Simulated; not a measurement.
A nudged elastic band was laid between two geometries of CH9BSeSi2 (14 atoms, charge 0, multiplicity 1).

The calculation used an electronic-structure code, RKS PBE0-D4/def2-SVP.

```
movable images  : 5
climbing image  : yes
spring          : 5.0 eV/Å²
optimiser       : quadratic models (default)
start path      : IDPP
force threshold : 0.03 eV/Å
iteration limit : 44
end points      : relaxed
```

Image 0:

```xyz
14
Properties=species:S:1:pos:R:3
B -1.102 0.207 2.570
Se 0.738 -0.190 2.258
Si 0.479 -1.513 0.372
Si -0.293 -0.141 -1.367
C 0.853 1.339 -1.548
H -1.343 0.911 3.517
H -1.969 -0.232 1.856
H 1.838 -2.066 0.079
H -0.440 -2.646 0.697
H -0.359 -0.932 -2.637
H -1.681 0.298 -1.020
H 0.912 1.895 -0.599
H 1.869 1.018 -1.821
H 0.485 2.023 -2.328
```

Image 6:

```xyz
14
Properties=species:S:1:pos:R:3
B -1.474 0.545 2.293
Se 0.385 0.120 2.342
Si 0.413 -1.455 0.641
Si -0.076 -0.340 -1.364
C 1.072 1.140 -1.541
H -1.856 1.373 3.081
H -2.221 0.006 1.515
H 1.799 -2.020 0.636
H -0.549 -2.547 0.977
H 0.078 -1.286 -2.516
H -1.506 0.097 -1.308
H 2.122 0.817 -1.597
H 0.837 1.710 -2.454
H 0.964 1.811 -0.675
```

Problem. What changes between the two ends?

Solution. No bond is made or broken. The dihedral Si3–Si4–C5–H13 goes from 62 to -178°.

Problem. Give the energies along the band, and the barrier.

Solution. The run converged. The highest image is number 3 of 0 to 6, 6.8 kJ/mol above the ends, which have the same energy within 2 meV. A vibrational analysis at the climbing image gives one clearly imaginary mode, 171i cm⁻¹: a first-order saddle point.

```
image  path coordinate (Å)  energy (kJ/mol)  dihedral Si3–Si4–C5–H13 (°)
    0                 0.00              0.0                           62
    1                 0.61              1.5                           82
    2                 1.21              5.0                          102
    3                 1.82              6.8                          123
    4                 2.43              5.0                          143
    5                 3.04              1.6                          164
    6                 3.64              0.0                         -178
```

Problem. What is the geometry of the highest image?

Solution. 
```xyz
14
Properties=species:S:1:pos:R:3:forces:R:3
B -1.468 0.494 2.322 0.00 0.00 0.00
Se 0.395 0.082 2.349 0.00 0.00 0.00
Si 0.418 -1.462 0.620 0.00 0.00 0.00
Si -0.082 -0.318 -1.363 -0.01 -0.01 0.00
C 1.066 1.176 -1.544 0.00 0.01 0.00
H -1.851 1.302 3.129 0.00 0.00 0.00
H -2.216 -0.036 1.539 0.00 0.00 0.00
H 1.809 -2.013 0.598 0.00 0.00 0.00
H -0.532 -2.569 0.942 0.00 0.00 0.00
H 0.057 -1.257 -2.522 0.00 0.00 0.00
H -1.516 0.104 -1.293 0.00 0.00 0.00
H 1.793 1.231 -0.719 0.00 0.00 0.00
H 1.626 1.125 -2.490 0.00 0.00 0.00
H 0.487 2.110 -1.539 0.00 0.00 0.00
```

Problem. What are the harmonic wavenumbers there?

Solution. 171i, 33, 60, 85, 158, 171, 348, 368, 405, 441, 496, 623, 660, 695, 697, 733, 743, 783, 851, 863, 908, 915, 935, 1169, 1268, 1431, 1434, 2206, 2218, 2220, 2233, 2590, 2711, 3068, 3172, 3178 cm⁻¹.

The run took 2.9 min on 2 threads of Arm Neoverse V1, on a shared host, peak memory 0.41 GiB.
